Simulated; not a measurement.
Reactions of BrH₂InOS, SMILES `[OH][In]([SH])[Br]`.

Program: an electronic-structure code. Geometries: PBE0-D4/def2-TZVP. ΔE: electronic, gas phase. CCSD(T)/CBS is the MP2 limit (def2-TZVPP, def2-QZVPP) plus CCSD(T) − MP2 in def2-TZVPP, frozen cores. This one scheme is used for every species, atoms too. Functionals use def2-TZVPP. No spin–orbit coupling; open shells (•) take unrestricted orbitals. Spin–orbit coupling would lower the free atoms: clearly for Br. def2 core potentials past Kr. Bonds to Br, In are less sure, by a few kJ/mol each and by 10 to 20 or more in all where they break to atoms, as the def2 sets lack core-valence functions. Scalar relativity is left out up to krypton. One conformer a species, not always the lowest.

```
                                                                        reaction  ωB97M-V (kJ/mol)  CCSD(T)/CBS(def2) (kJ/mol)
                       `[OH][In]([SH])[Br]` + CH₃OH → `C[O][In]([OH])[SH]` + HBr               119                         115
`[OH][In]([SH])[Br]` + `NB(Br)O[SiH3]` → `[NH2][In]([SH])[Br]` + `OB(Br)O[SiH3]`                 1                           1
                         `[OH][In]([SH])[Br]` + HBr → `[SH][In]([Br])[Br]` + H₂O              -104                        -106
                        `[OH][In]([SH])[Br]` + CH₄ → `[CH3][In]([SH])[Br]` + H₂O                37                          36
                                    `[OH][In]([SH])[Br]` → Br• + `[OH][In][SH]`•               342                         361
            `[OH][In]([SH])[Br]` + `BCB(C)C` → `[CH3][In]([SH])[Br]` + `BCB(C)O`              -107                        -102
                        `[OH][In]([SH])[Br]` + NH₃ → `[NH2][In]([OH])[Br]` + H₂S                81                          79
                         `[OH][In]([SH])[Br]` + H₂S → `[SH][In]([SH])[Br]` + H₂O               -63                         -64
```

Largest T1 diagnostic: 0.020, for `[OH][In][SH]`•.

Wall-clock times of runs on species here (2 to 15 atoms): PBE0-D4/def2-TZVPP single point (18 runs), 0.2 to 9.5 s each on 2 to 4 threads; PBE0-D4/def2-TZVP vibrational analysis (14 runs), 0.8 s to 5 min each on 2 to 4 threads, plus one NVIDIA H100 GPU for 2 of the runs. They ran on various AMD EPYC and Arm Neoverse processors (where recorded). Some hosts and some GPUs were shared, and the program was a development build.
